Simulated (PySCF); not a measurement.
## Relativistic terms along the 6-electron series

Hartree-Fock calculated with PySCF 2.14 for the closed shells 1s1/2, 2s1/2, 2p1/2, each ion in its own even-tempered s, p basis with a Gaussian nucleus. DC is four-component Dirac-Coulomb; Gaunt and Breit enter at first order (for levels, after relaxing the spinors in their mean field); X2C-1e keeps the bare 1/r₁₂; QED is absent.

```csv
ion,E(DC) (hartree),X2C-1e − DC (hartree),Gaunt (hartree),Breit (hartree)
Zn²⁴⁺,-1270.652,0.1286,0.5825,0.5532
Sr³²⁺,-2087.122,0.2580,1.227,1.164
Ag⁴¹⁺,-3266.289,0.4854,2.403,2.279
Cs⁴⁹⁺,-4561.897,0.7811,3.965,3.759
Eu⁵⁷⁺,-6110.379,1.192,6.142,5.825
Lu⁶⁵⁺,-7937.419,1.756,9.085,8.620
Au⁷³⁺,-10077.455,2.533,12.98,12.33
Ac⁸³⁺,-13265.681,3.951,19.58,18.62
Md⁹⁵⁺,-18031.276,6.790,31.01,29.55
Mt¹⁰³⁺,-21957.399,9.957,41.70,39.82
```

Q: With what power of Z does each term grow between Z = 38 and Z = 109?

A: X2C-1e − DC: 3.47; Gaunt: 3.35; Breit: 3.35. One-electron relativistic terms scale as Z⁴α² at low Z and faster as Zα grows; two-electron ones (picture change, Gaunt, Breit) as Z³α².

Cost: 10 timed runs behind this took 44 s to 1.9 min of wall time each (median 77 s), on one thread of various Arm Neoverse and Intel Xeon processors. The hosts were shared with other jobs, which can slow a run.
